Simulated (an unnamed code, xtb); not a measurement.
One start relaxed at several levels (xtb for GFN2-xTB, else the unnamed code in def2-TZVP with def2 ECPs; the unnamed code runs unrestricted): [SbCl3]+ (intended: bonds Sb1–Cl2, Sb1–Cl3, Sb1–Cl4), all coordinates scaled by 0.88.

```xyz
4

Sb     0.2525     0.5352     0.5634
Cl     0.7972    -1.4628     0.6374
Cl    -1.7599     0.1583     0.2433
Cl     0.7102     0.7692    -1.4441
```
Charge +1, spin multiplicity 2.

Bonds are judged by distance (1.2 times the sum of covalent radii, 1.32 for bridging hydrogen, 1.5 where pieces are held stiffly; atoms across a flat four-ring of two O, N, S or halogen bridges, and doubly bridged s-block atoms, are not joined).

The multiplicity alone is fixed; the levels may sit in different spatial states.

| level | first stationary point | lowering from it (kcal/mol) | final structure | point group | Cl–Sb bonds (Å) | lowest mode (cm⁻¹) | rough cost (core-s, shared machine) |
|---|---|---|---|---|---|---|---|
| GFN2-xTB | minimum | 0.0 | same bonds | C3v | 2.338 | 79 | - |
| PBE | minimum | 0.0 | same bonds | C3v | 2.301 | 104 | 70 |
| PBE0 | minimum | 0.0 | same bonds | C3v | 2.264 | 111 | 100 |

Spin–orbit coupling is left out, which matters for heavy atoms.
GFN2-xTB: This xTB method has no spin polarisation; the multiplicity only sets the occupations.
PBE: At the end point <S²> = 0.75.
PBE0: At the end point <S²> = 0.76.
